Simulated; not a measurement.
A short molecular-dynamics run on CH$_{5}$FOSi, SMILES `FCO[SiH3]`.

```yaml
crystal:
  periodic: [false, false, false]
  atoms:
    - {symbol: F, position_ang: [-1.405909, 0.915802, 1.022803]}
    - {symbol: C, position_ang: [-0.564569, 1.223795, -0.024732]}
    - {symbol: O, position_ang: [-0.257105, 0.098112, -0.741352]}
    - {symbol: Si, position_ang: [0.580148, -1.194710, -0.123349]}
    - {symbol: H, position_ang: [-1.092602, 1.921639, -0.678486]}
    - {symbol: H, position_ang: [0.328468, 1.685284, 0.415669]}
    - {symbol: H, position_ang: [1.680958, -0.690590, 0.742169]}
    - {symbol: H, position_ang: [1.119815, -1.917849, -1.296304]}
    - {symbol: H, position_ang: [-0.300604, -2.087784, 0.666583]}
basis:
  gaussian: {orbitals: "6-31G*"}
hamiltonian: {xc: {name: revPBE}, dispersion: d4}
md: {timestep: 0.5 fs, n_steps: 30, ensemble: nvt_langevin, temperature: 700, initial_velocities: maxwell_boltzmann, friction: 0.01, seed: 131}
```

```sh
$ dft run in.yaml --threads 2 --pin off --events-out ev --progress --plain --max-ram 4352MiB
```

```
step  time (fs)  potential energy (eV)  kinetic (eV)  T (K)  conserved (eV)
   0        0.0            -13756.5004        0.7239    622               –
   1        0.5            -13756.4861        0.7071    608               –
   2        1.0            -13756.4539        0.6526    561               –
   3        1.5            -13756.4081        0.6092    524               –
   4        2.0            -13756.3546        0.5655    486               –
   5        2.5            -13756.2983        0.5074    436               –
   6        3.0            -13756.2437        0.4192    360               –
   7        3.5            -13756.1958        0.3366    289               –
   8        4.0            -13756.1577        0.3055    263               –
   9        4.5            -13756.1298        0.2489    214               –
  10        5.0            -13756.1127        0.2596    223               –
  11        5.5            -13756.1050        0.2743    236               –
  12        6.0            -13756.1045        0.2922    251               –
  13        6.5            -13756.1066        0.3101    267               –
  14        7.0            -13756.1111        0.3048    262               –
  15        7.5            -13756.1219        0.2982    256               –
  16        8.0            -13756.1390        0.3283    282               –
  17        8.5            -13756.1609        0.3328    286               –
  18        9.0            -13756.1870        0.3524    303               –
  19        9.5            -13756.2146        0.4209    362               –
  20       10.0            -13756.2446        0.4225    363               –
  21       10.5            -13756.2744        0.4310    371               –
  22       11.0            -13756.2991        0.4867    418               –
  23       11.5            -13756.3201        0.5105    439               –
  24       12.0            -13756.3365        0.5488    472               –
  25       12.5            -13756.3447        0.5900    507               –
  26       13.0            -13756.3439        0.5731    493               –
  27       13.5            -13756.3370        0.5615    483               –
  28       14.0            -13756.3242        0.5046    434               –
  29       14.5            -13756.3056        0.4650    400               –
  30       15.0            -13756.2849        0.4504    387               –
```

Velocities are drawn at the set temperature; a run this short doesn't reach equilibrium.

Frames (Å, forces in eV/Å):

```xyz
9
time=0.0 fs
F    -1.406    0.916    1.023   -0.534   -0.172    0.725
C    -0.565    1.224   -0.025    0.024    0.370    0.169
O    -0.257    0.098   -0.741   -0.205    0.063   -1.108
Si    0.580   -1.195   -0.123    0.229   -0.424    0.320
H    -1.093    1.922   -0.678   -0.130    0.280   -0.328
H     0.328    1.685    0.416    0.387    0.226    0.079
H     1.681   -0.691    0.742    0.238    0.053    0.187
H     1.120   -1.918   -1.296    0.113   -0.158   -0.205
H    -0.301   -2.088    0.667   -0.121   -0.238    0.162
9
time=0.5 fs
F    -1.403    0.916    1.025   -0.642   -0.197    0.727
C    -0.567    1.218   -0.026   -0.103    0.956    0.060
O    -0.256    0.103   -0.737   -0.156   -0.316   -1.298
Si    0.579   -1.194   -0.125    0.536   -0.414    0.110
H    -1.092    1.924   -0.695    0.005    0.040   -0.022
H     0.324    1.677    0.417    0.433    0.305    0.083
H     1.688   -0.697    0.747    0.155    0.018    0.064
H     1.097   -1.929   -1.317    0.064   -0.022   -0.011
H    -0.285   -2.081    0.666   -0.291   -0.370    0.286
9
time=1.0 fs
F    -1.400    0.915    1.027   -0.752   -0.217    0.727
C    -0.570    1.212   -0.028   -0.144    1.559   -0.001
O    -0.255    0.107   -0.733   -0.104   -0.717   -1.495
Si    0.578   -1.193   -0.127    0.818   -0.410   -0.083
H    -1.090    1.928   -0.713    0.115   -0.183    0.274
H     0.321    1.670    0.418    0.418    0.359    0.065
H     1.695   -0.703    0.753    0.069   -0.015   -0.058
H     1.076   -1.940   -1.336    0.022    0.108    0.176
H    -0.269   -2.076    0.667   -0.442   -0.483    0.396
9
time=1.5 fs
F    -1.397    0.915    1.029   -0.845   -0.229    0.713
C    -0.573    1.207   -0.030   -0.125    2.144   -0.001
O    -0.254    0.112   -0.729   -0.046   -1.120   -1.690
Si    0.576   -1.193   -0.129    1.054   -0.424   -0.241
H    -1.087    1.931   -0.730    0.186   -0.370    0.533
H     0.320    1.665    0.419    0.361    0.386    0.032
H     1.702   -0.710    0.758   -0.007   -0.037   -0.172
H     1.054   -1.950   -1.355   -0.009    0.223    0.344
H    -0.254   -2.072    0.671   -0.569   -0.573    0.481
9
time=2.0 fs
F    -1.395    0.914    1.030   -0.922   -0.233    0.692
C    -0.576    1.203   -0.032   -0.074    2.671    0.043
O    -0.253    0.116   -0.726    0.024   -1.527   -1.876
Si    0.575   -1.192   -0.131    1.234   -0.464   -0.337
H    -1.083    1.932   -0.747    0.217   -0.499    0.751
H     0.319    1.660    0.419    0.288    0.404    0.000
H     1.709   -0.719    0.764   -0.085   -0.053   -0.288
H     1.032   -1.959   -1.373   -0.027    0.322    0.487
H    -0.240   -2.071    0.677   -0.655   -0.622    0.527
9
time=2.5 fs
F    -1.393    0.913    1.032   -0.987   -0.234    0.667
C    -0.579    1.199   -0.034    0.006    3.136    0.136
O    -0.251    0.121   -0.722    0.100   -1.943   -2.060
Si    0.575   -1.192   -0.134    1.356   -0.532   -0.366
H    -1.078    1.931   -0.761    0.206   -0.569    0.915
H     0.319    1.656    0.419    0.214    0.424   -0.022
H     1.717   -0.728    0.771   -0.164   -0.064   -0.404
H     1.011   -1.967   -1.388   -0.035    0.407    0.606
H    -0.228   -2.071    0.685   -0.697   -0.624    0.528
9
time=3.0 fs
F    -1.392    0.913    1.034   -1.043   -0.234    0.639
C    -0.581    1.196   -0.035    0.094    3.530    0.269
O    -0.250    0.125   -0.719    0.186   -2.343   -2.230
Si    0.574   -1.191   -0.136    1.416   -0.631   -0.354
H    -1.072    1.929   -0.773    0.161   -0.589    1.024
H     0.319    1.654    0.420    0.154    0.440   -0.043
H     1.724   -0.737    0.778   -0.230   -0.070   -0.509
H     0.991   -1.975   -1.403   -0.041    0.484    0.717
H    -0.218   -2.071    0.697   -0.697   -0.586    0.488
9
time=3.5 fs
F    -1.390    0.913    1.036   -1.096   -0.235    0.613
C    -0.583    1.194   -0.036    0.185    3.814    0.430
O    -0.249    0.129   -0.717    0.277   -2.695   -2.372
Si    0.573   -1.190   -0.138    1.433   -0.749   -0.315
H    -1.066    1.925   -0.782    0.085   -0.545    1.074
H     0.317    1.653    0.421    0.115    0.450   -0.066
H     1.730   -0.744    0.783   -0.284   -0.072   -0.600
H     0.974   -1.981   -1.416   -0.048    0.552    0.821
H    -0.210   -2.071    0.709   -0.666   -0.520    0.414
9
time=4.0 fs
F    -1.389    0.913    1.039   -1.146   -0.241    0.592
C    -0.586    1.192   -0.037    0.303    4.002    0.612
O    -0.248    0.133   -0.715    0.365   -2.988   -2.475
Si    0.573   -1.190   -0.140    1.407   -0.886   -0.246
H    -1.060    1.917   -0.788   -0.022   -0.444    1.065
H     0.313    1.655    0.423    0.078    0.443   -0.099
H     1.735   -0.752    0.787   -0.324   -0.070   -0.671
H     0.959   -1.988   -1.427   -0.054    0.612    0.909
H    -0.205   -2.073    0.723   -0.607   -0.427    0.313
9
time=4.5 fs
F    -1.388    0.913    1.041   -1.189   -0.251    0.575
C    -0.589    1.192   -0.038    0.445    4.113    0.809
O    -0.247    0.137   -0.713    0.443   -3.216   -2.546
Si    0.573   -1.189   -0.141    1.333   -1.025   -0.128
H    -1.056    1.909   -0.792   -0.140   -0.318    1.011
H     0.310    1.660    0.425    0.032    0.421   -0.141
H     1.739   -0.760    0.791   -0.347   -0.064   -0.727
H     0.945   -1.995   -1.434   -0.047    0.652    0.955
H    -0.201   -2.077    0.736   -0.530   -0.312    0.192
9
time=5.0 fs
F    -1.387    0.913    1.043   -1.224   -0.262    0.566
C    -0.592    1.192   -0.038    0.615    4.157    1.002
O    -0.245    0.140   -0.711    0.509   -3.378   -2.580
Si    0.573   -1.189   -0.143    1.208   -1.161    0.034
H    -1.053    1.900   -0.793   -0.259   -0.172    0.925
H     0.307    1.666    0.428   -0.037    0.379   -0.193
H     1.741   -0.769    0.794   -0.348   -0.050   -0.765
H     0.929   -1.999   -1.437   -0.023    0.664    0.954
H    -0.198   -2.084    0.749   -0.440   -0.178    0.057
9
time=5.5 fs
F    -1.387    0.913    1.045   -1.248   -0.273    0.560
C    -0.595    1.193   -0.038    0.825    4.108    1.197
O    -0.243    0.143   -0.710    0.563   -3.476   -2.570
Si    0.574   -1.189   -0.144    1.044   -1.284    0.210
H    -1.052    1.889   -0.792   -0.394    0.020    0.801
H     0.305    1.674    0.431   -0.131    0.323   -0.256
H     1.742   -0.777    0.794   -0.329   -0.032   -0.780
H     0.913   -2.002   -1.437    0.010    0.654    0.921
H    -0.197   -2.091    0.762   -0.341   -0.039   -0.082
9
time=6.0 fs
F    -1.386    0.914    1.048   -1.252   -0.276    0.541
C    -0.598    1.195   -0.037    1.055    3.932    1.404
O    -0.241    0.145   -0.710    0.599   -3.497   -2.525
Si    0.575   -1.189   -0.146    0.853   -1.380    0.407
H    -1.052    1.876   -0.790   -0.550    0.254    0.630
H     0.304    1.682    0.433   -0.225    0.269   -0.315
H     1.743   -0.784    0.792   -0.294   -0.016   -0.780
H     0.897   -2.004   -1.435    0.050    0.622    0.859
H    -0.199   -2.095    0.776   -0.236    0.093   -0.222
9
time=6.5 fs
F    -1.386    0.914    1.051   -1.239   -0.274    0.513
C    -0.600    1.198   -0.036    1.280    3.684    1.631
O    -0.238    0.147   -0.709    0.623   -3.457   -2.456
Si    0.576   -1.189   -0.147    0.645   -1.452    0.637
H    -1.052    1.864   -0.786   -0.717    0.506    0.421
H     0.302    1.692    0.435   -0.311    0.205   -0.374
H     1.743   -0.788    0.789   -0.254   -0.006   -0.771
H     0.881   -2.005   -1.430    0.092    0.568    0.769
H    -0.202   -2.097    0.792   -0.119    0.225   -0.369
9
time=7.0 fs
F    -1.386    0.914    1.054   -1.209   -0.266    0.479
C    -0.602    1.201   -0.035    1.464    3.352    1.868
O    -0.236    0.149   -0.708    0.645   -3.372   -2.365
Si    0.577   -1.189   -0.149    0.440   -1.472    0.880
H    -1.053    1.851   -0.781   -0.904    0.789    0.164
H     0.299    1.704    0.437   -0.354    0.144   -0.417
H     1.744   -0.791    0.783   -0.208    0.000   -0.749
H     0.867   -2.003   -1.422    0.139    0.487    0.642
H    -0.206   -2.099    0.807   -0.013    0.337   -0.501
9
time=7.5 fs
F    -1.386    0.913    1.056   -1.170   -0.251    0.438
C    -0.603    1.205   -0.034    1.588    2.917    2.053
O    -0.235    0.150   -0.708    0.647   -3.205   -2.235
Si    0.578   -1.190   -0.150    0.248   -1.421    1.113
H    -1.055    1.840   -0.775   -1.088    1.056   -0.097
H     0.293    1.715    0.439   -0.329    0.110   -0.434
H     1.745   -0.793    0.774   -0.153    0.007   -0.714
H     0.854   -1.998   -1.414    0.187    0.373    0.480
H    -0.209   -2.098    0.822    0.070    0.414   -0.604
9
time=8.0 fs
F    -1.387    0.913    1.059   -1.113   -0.226    0.391
C    -0.604    1.211   -0.032    1.645    2.423    2.168
O    -0.233    0.151   -0.709    0.623   -2.959   -2.075
Si    0.579   -1.191   -0.151    0.073   -1.314    1.355
H    -1.058    1.832   -0.769   -1.246    1.275   -0.339
H     0.285    1.726    0.440   -0.259    0.095   -0.422
H     1.747   -0.793    0.764   -0.102    0.008   -0.674
H     0.843   -1.990   -1.404    0.240    0.228    0.280
H    -0.211   -2.096    0.834    0.138    0.469   -0.684
9
time=8.5 fs
F    -1.388    0.912    1.061   -1.035   -0.197    0.342
C    -0.604    1.216   -0.031    1.607    1.951    2.182
O    -0.232    0.151   -0.709    0.583   -2.664   -1.904
Si    0.580   -1.191   -0.153   -0.085   -1.163    1.624
H    -1.064    1.827   -0.764   -1.343    1.413   -0.513
H     0.277    1.738    0.439   -0.164    0.094   -0.389
H     1.750   -0.793    0.752   -0.052    0.010   -0.630
H     0.833   -1.981   -1.392    0.299    0.050    0.030
H    -0.213   -2.093    0.845    0.190    0.505   -0.742
9
time=9.0 fs
F    -1.389    0.912    1.064   -0.944   -0.166    0.292
C    -0.603    1.222   -0.028    1.460    1.551    2.032
O    -0.230    0.151   -0.710    0.513   -2.314   -1.722
Si    0.581   -1.192   -0.154   -0.231   -0.989    1.904
H    -1.072    1.825   -0.761   -1.344    1.426   -0.557
H     0.270    1.750    0.437   -0.054    0.106   -0.338
H     1.751   -0.792    0.740    0.015    0.014   -0.577
H     0.824   -1.971   -1.380    0.360   -0.150   -0.249
H    -0.213   -2.089    0.855    0.224    0.522   -0.785
9
time=9.5 fs
F    -1.391    0.911    1.066   -0.842   -0.131    0.237
C    -0.602    1.229   -0.025    1.221    1.197    1.743
O    -0.228    0.150   -0.712    0.418   -1.901   -1.520
Si    0.581   -1.193   -0.155   -0.371   -0.801    2.184
H    -1.083    1.826   -0.759   -1.258    1.336   -0.488
H     0.263    1.762    0.435    0.068    0.123   -0.281
H     1.751   -0.789    0.728    0.094    0.018   -0.515
H     0.813   -1.960   -1.369    0.423   -0.365   -0.544
H    -0.211   -2.083    0.865    0.248    0.525   -0.816
9
time=10.0 fs
F    -1.392    0.911    1.068   -0.739   -0.099    0.186
C    -0.601    1.235   -0.022    0.872    0.876    1.334
O    -0.226    0.148   -0.713    0.308   -1.439   -1.303
Si    0.582   -1.193   -0.156   -0.493   -0.626    2.400
H    -1.096    1.830   -0.759   -1.092    1.155   -0.327
H     0.253    1.774    0.433    0.226    0.156   -0.215
H     1.751   -0.787    0.713    0.183    0.027   -0.441
H     0.805   -1.949   -1.361    0.474   -0.560   -0.807
H    -0.209   -2.077    0.872    0.259    0.511   -0.827
9
time=10.5 fs
F    -1.394    0.910    1.070   -0.638   -0.071    0.144
C    -0.601    1.242   -0.019    0.430    0.586    0.849
O    -0.225    0.146   -0.715    0.199   -0.969   -1.090
Si    0.583   -1.194   -0.157   -0.589   -0.489    2.506
H    -1.112    1.836   -0.758   -0.867    0.916   -0.111
H     0.243    1.786    0.432    0.424    0.212   -0.133
H     1.752   -0.786    0.697    0.282    0.042   -0.358
H     0.799   -1.941   -1.357    0.507   -0.706   -0.995
H    -0.207   -2.070    0.876    0.253    0.480   -0.812
9
time=11.0 fs
F    -1.395    0.909    1.073   -0.535   -0.039    0.106
C    -0.599    1.249   -0.015   -0.047    0.307    0.337
O    -0.223    0.144   -0.717    0.090   -0.490   -0.877
Si    0.584   -1.196   -0.158   -0.660   -0.378    2.520
H    -1.129    1.843   -0.759   -0.601    0.655    0.138
H     0.233    1.799    0.432    0.611    0.266   -0.061
H     1.752   -0.784    0.682    0.385    0.057   -0.273
H     0.794   -1.935   -1.356    0.527   -0.808   -1.117
H    -0.203   -2.063    0.877    0.231    0.430   -0.773
9
time=11.5 fs
F    -1.396    0.908    1.075   -0.424   -0.003    0.063
C    -0.598    1.256   -0.011   -0.510    0.041   -0.153
O    -0.221    0.141   -0.719   -0.022   -0.004   -0.668
Si    0.584   -1.197   -0.159   -0.699   -0.321    2.415
H    -1.149    1.850   -0.760   -0.306    0.391    0.398
H     0.225    1.813    0.432    0.749    0.298   -0.015
H     1.753   -0.781    0.666    0.489    0.072   -0.187
H     0.792   -1.932   -1.358    0.526   -0.845   -1.136
H    -0.199   -2.055    0.876    0.198    0.369   -0.717
9
time=12.0 fs
F    -1.398    0.906    1.077   -0.303    0.038    0.013
C    -0.597    1.264   -0.007   -0.932   -0.182   -0.582
O    -0.220    0.138   -0.722   -0.127    0.453   -0.472
Si    0.585   -1.198   -0.159   -0.714   -0.303    2.184
H    -1.169    1.859   -0.761   -0.001    0.135    0.648
H     0.219    1.827    0.434    0.823    0.297    0.001
H     1.755   -0.779    0.649    0.598    0.092   -0.095
H     0.791   -1.931   -1.364    0.504   -0.822   -1.058
H    -0.194   -2.047    0.874    0.151    0.292   -0.639
9
time=12.5 fs
F    -1.399    0.905    1.080   -0.182    0.082   -0.029
C    -0.595    1.271   -0.002   -1.263   -0.354   -0.943
O    -0.219    0.136   -0.724   -0.222    0.877   -0.289
Si    0.586   -1.199   -0.159   -0.711   -0.300    1.864
H    -1.189    1.867   -0.761    0.291   -0.093    0.869
H     0.216    1.843    0.436    0.814    0.241   -0.016
H     1.757   -0.776    0.629    0.713    0.114    0.002
H     0.791   -1.932   -1.373    0.470   -0.762   -0.921
H    -0.188   -2.036    0.871    0.090    0.195   -0.537
9
time=13.0 fs
F    -1.400    0.903    1.082   -0.063    0.129   -0.060
C    -0.594    1.279    0.002   -1.502   -0.493   -1.216
O    -0.218    0.133   -0.727   -0.303    1.255   -0.128
Si    0.587   -1.201   -0.159   -0.678   -0.286    1.499
H    -1.209    1.876   -0.759    0.556   -0.281    1.044
H     0.216    1.860    0.438    0.733    0.143   -0.062
H     1.761   -0.772    0.609    0.813    0.131    0.089
H     0.792   -1.935   -1.381    0.427   -0.682   -0.753
H    -0.182   -2.023    0.868    0.016    0.084   -0.413
9
time=13.5 fs
F    -1.401    0.901    1.083    0.052    0.178   -0.086
C    -0.593    1.286    0.006   -1.658   -0.611   -1.391
O    -0.218    0.131   -0.729   -0.369    1.575    0.009
Si    0.588   -1.202   -0.159   -0.599   -0.255    1.072
H    -1.227    1.884   -0.754    0.776   -0.427    1.154
H     0.217    1.876    0.440    0.615    0.022   -0.116
H     1.766   -0.769    0.590    0.893    0.145    0.160
H     0.794   -1.940   -1.392    0.374   -0.575   -0.542
H    -0.175   -2.010    0.863   -0.084   -0.051   -0.259
9
time=14.0 fs
F    -1.402    0.899    1.085    0.165    0.227   -0.110
C    -0.593    1.293    0.009   -1.748   -0.714   -1.483
O    -0.218    0.129   -0.731   -0.428    1.852    0.121
Si    0.588   -1.203   -0.159   -0.478   -0.225    0.604
H    -1.243    1.893   -0.747    0.939   -0.537    1.198
H     0.220    1.893    0.439    0.483   -0.113   -0.163
H     1.772   -0.766    0.571    0.955    0.156    0.217
H     0.798   -1.945   -1.406    0.314   -0.447   -0.301
H    -0.167   -1.997    0.857   -0.203   -0.201   -0.083
9
time=14.5 fs
F    -1.403    0.898    1.087    0.274    0.278   -0.130
C    -0.592    1.299    0.012   -1.785   -0.816   -1.503
O    -0.219    0.127   -0.733   -0.482    2.092    0.206
Si    0.589   -1.205   -0.159   -0.323   -0.184    0.146
H    -1.257    1.900   -0.737    1.055   -0.609    1.187
H     0.223    1.908    0.438    0.346   -0.248   -0.204
H     1.779   -0.764    0.554    0.990    0.158    0.256
H     0.802   -1.952   -1.419    0.253   -0.318   -0.060
H    -0.159   -1.985    0.850   -0.328   -0.354    0.103
9
time=15.0 fs
F    -1.405    0.896    1.088    0.372    0.325   -0.141
C    -0.592    1.306    0.015   -1.741   -0.910   -1.453
O    -0.219    0.126   -0.734   -0.529    2.291    0.273
Si    0.589   -1.206   -0.159   -0.125   -0.117   -0.298
H    -1.268    1.906   -0.724    1.121   -0.641    1.123
H     0.228    1.923    0.437    0.187   -0.394   -0.250
H     1.787   -0.762    0.537    0.983    0.147    0.274
H     0.808   -1.958   -1.433    0.189   -0.190    0.175
H    -0.152   -1.974    0.844   -0.456   -0.510    0.298
```

Run time 37 s (2 threads of an Arm Neoverse V1 on a shared host); peak host memory 0.38 GiB.
